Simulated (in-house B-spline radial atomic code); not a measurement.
## Binding energies in Rn2+

NIST's tabulated ground configuration is [Xe] 4f14 5d10 6s2 6p4; each binding energy is the energy of the ion with one electron taken from that subshell, relaxed, less that of the parent. Method: Dirac-Kohn-Sham LDA VWN5, spherical fractional occupations, Fermi nucleus of rms radius 5.6915 fm. Calculated with a radial B-spline atomic code at the basis-set limit. Energies include first-order Breit, QED and recoil terms.

```csv
subshell,X-ray name,binding energy (eV),-ε (eV),relaxation (eV)
1s,K,98475.6,98300.7,-691.9
2s,L1,17958.3,17902.5,-131.7
2p1/2,L2,17338,17240.5,-171.3
2p3/2,L3,14587.3,14492.9,-138.3
3s,M1,4429.1,4404.7,-40.3
3p1/2,M2,4129.8,4101.2,-43.6
3p3/2,M3,3509.8,3479.9,-38.3
3d3/2,M4,3021.9,2981.5,-46.1
3d5/2,M5,2891.8,2851.3,-44.2
4s,N1,1079.4,1064.2,-18.9
4p1/2,N2,945.7,930.0,-18.9
4p3/2,N3,789.6,773.6,-17.6
4d3/2,N4,571.8,555.0,-17.5
4d5/2,N5,542.7,525.8,-17.1
4f5/2,N6,257.7,240.1,-17.3
4f7/2,N7,250.6,233.0,-17.1
5s,O1,230.4,220.7,-10.4
5p1/2,O2,181.3,171.9,-10.0
5p3/2,O3,148,138.9,-9.3
5d3/2,O4,76.97,68.63,-8.33
5d5/2,O5,72.38,64.16,-8.15
6s,P1,46.26,40.67,-5.69
6p,-,30.28,25.49,-4.81
```

Relaxation = -ε minus the binding energy without Breit, QED and recoil terms. With a density functional, K lines can miss by some tenths of a per cent, more in light atoms. For a density functional the relaxation so defined is negative, because -ε of a Kohn-Sham level is smaller than the binding energy.

Emission lines follow as differences of binding energies, with λ = 12398.42 eV·Å / E:

| line | holes | energy (eV) | wavelength (Å) |
| --- | --- | --- | --- |
| K-L3 | 1s → 2p3/2 | 83888.3 | 0.1478 |
| K-L2 | 1s → 2p1/2 | 81137.6 | 0.15281 |
| K-M3 | 1s → 3p3/2 | 94965.8 | 0.13056 |
| L3-M5 | 2p3/2 → 3d5/2 | 11695.5 | 1.0601 |
| L2-M4 | 2p1/2 → 3d3/2 | 14316.1 | 0.86605 |
| L1-M3 | 2s → 3p3/2 | 14448.5 | 0.85811 |
| L3-M1 | 2p3/2 → 3s | 10158.2 | 1.2205 |
| L2-N4 | 2p1/2 → 4d3/2 | 16766.2 | 0.73949 |
| M5-N7 | 3d5/2 → 4f7/2 | 2641.2 | 4.6942 |
| M4-N6 | 3d3/2 → 4f5/2 | 2764.2 | 4.4854 |

Question: What screening constant σ does Moseley's law, E = (3/4)·13.6057 eV·(Z - σ)², need for K-L3?

Answer: σ = -4.67.

Moseley's non-relativistic formula needs a falling, then negative, screening constant for heavy elements, because relativity binds the 1s electron more strongly than the formula allows.

Question: What does it cost to remove both a 4p3/2 and a 4p1/2 electron?

Answer: 1772.6 eV, which is 37.33 eV more than the two single binding energies together.

Question: What does it cost to remove both a 3d5/2 and a 5s electron?

Answer: 3147 eV, which is 24.8 eV more than the two single binding energies together.

Question: What does it cost to remove both a 1s and a 5d3/2 electron?

Answer: 98573 eV, which is 20.45 eV more than the two single binding energies together.

Cost: 37 timed runs behind this took 0.91 to 1.4 s of wall time each (median 1.1 s), on one thread (processor not recorded).
